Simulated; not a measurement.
Reactions of `CCCCOC`.

Gas-phase electronic energies from the program, PBE0-D4/def2-TZVP geometries. CBS: MP2 limit from def2 TZ/QZ plus the TZ coupled-cluster correction, frozen cores. This one scheme is used for every species. Each species was taken in one conformer, which may not be the lowest.

Q: Order these by ΔE at CCSD(T)/CBS, lowest first. (An estimate is asked.)
A. `CCCCOC` + `CC(C)(C)C` → `CCC(C)(C)C` + `CCCCO`
B. `CCCCOC` + HCl → `CCCCCl` + CH₃OH
C. `CCCCOC` + H–F → `CCCF` + `COC`
D. `CCCCOC` + H₂O → `COCO` + `CCC`
E. `CCCCOC` + `F[SiH]` → `CC[Si]F` + `CCOC`
F. `CCCCOC` + `FC(F)(F)S` → `CSC(F)(F)F` + `CCCOC`
G. `CCCCOC` + `O=CO` → `COCCOC=O` + `CC`

A: E (-0.47 eV), A (-0.36 eV), B (-0.12 eV), F (-0.03 eV), D (+0.24 eV), G (+0.39 eV), C (+0.57 eV).

Largest T1 diagnostic: 0.016, for `O=CO`.

Wall times of runs on species here: PBE0-D4/def2-TZVP vibrational analysis (17 runs), 0.8 s to 5.2 min each. They ran on 2 to 4 threads of various AMD EPYC, Arm Neoverse and Intel Xeon processors (where recorded). Some shared hosts; development build.
